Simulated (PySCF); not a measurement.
# A survey of $^{17}$O NMR shifts

[PySCF 2.14: GFN2-xTB structure; NMR shieldings at PBE0/pcSseg-1/GIAO; non-relativistic Hamiltonian; one averaged value for each set of equivalent atoms; in vacuum; one conformer]

Shieldings were converted by a linear fit to measured shifts: $^{17}$O (scatter 10.7 ppm rms, 12.2 ppm with the 3 outliers that the fit left out vs liquid water, solution or neat liquid). A few per cent of atoms miss by over 2 rms, more outside the fitted compound classes.

Give the $^{17}$O shifts of `CN[Si@@H]1OCC[C@@H](OC)O1`, `O=S(=O)(O)/C=C\F`, `CC[C@@]1(OC(F)F)O[C@H]1C`, `CC#C[C@@]1([SiH3])C[C@H]1C(C)=O`, `CN[Si@@H]1OCC[C@H](OC)O1`, `O=[N+]([O-])c1ccccc1Cl`, `c1coc([SiH]2CCCC2)c1`.

Results:


```csv
compound,environment,δ (ppm)
[CH3:1][NH:2][Si@@H:3]1[O:4][CH2:5][CH2:6][C@@H:7]([O:8][CH3:9])[O:10]1,"O10: oxygen bonded to C, Si, in a 6-membered ring",53.2
[CH3:1][NH:2][Si@@H:3]1[O:4][CH2:5][CH2:6][C@@H:7]([O:8][CH3:9])[O:10]1,O8: ether oxygen,33.2
[CH3:1][NH:2][Si@@H:3]1[O:4][CH2:5][CH2:6][C@@H:7]([O:8][CH3:9])[O:10]1,"O4: oxygen bonded to C, Si, in a 6-membered ring",2.5
[O:1]=[S:2](=[O:3])([OH:4])/[CH:5]=[CH:6]\[F:7],O1/3: S=O oxygen (×2),187.2
[O:1]=[S:2](=[O:3])([OH:4])/[CH:5]=[CH:6]\[F:7],"O4: oxygen bonded to S, H",159.3
[CH3:1][CH2:2][C@@:3]1([O:4][CH:5]([F:6])[F:7])[O:8][C@H:9]1[CH3:10],O4: ether oxygen,97.2
[CH3:1][CH2:2][C@@:3]1([O:4][CH:5]([F:6])[F:7])[O:8][C@H:9]1[CH3:10],O8: ether oxygen,40.8
CC#C[C@@]1([SiH3])C[C@H]1C(C)=O,ketone oxygen,553.1
[CH3:1][NH:2][Si@@H:3]1[O:4][CH2:5][CH2:6][C@H:7]([O:8][CH3:9])[O:10]1,"O10: oxygen bonded to C, Si, in a 6-membered ring",52.5
[CH3:1][NH:2][Si@@H:3]1[O:4][CH2:5][CH2:6][C@H:7]([O:8][CH3:9])[O:10]1,O8: ether oxygen,32.0
[CH3:1][NH:2][Si@@H:3]1[O:4][CH2:5][CH2:6][C@H:7]([O:8][CH3:9])[O:10]1,"O4: oxygen bonded to C, Si, in a 6-membered ring",-4.7
O=[N+]([O-])c1ccccc1Cl,oxygen bonded to N (×2),554.7
c1coc([SiH]2CCCC2)c1,aromatic ring oxygen,254.2
```

Cost: 7 timed runs behind this (PBE0/pcSseg-1 NMR shielding; inputs of 10 to 23 atoms) took 10 s to 3.1 min of wall time each (median 38 s), on one thread of various Arm Neoverse and Intel Xeon processors (where recorded). Some hosts were shared with other jobs, which can slow a run.
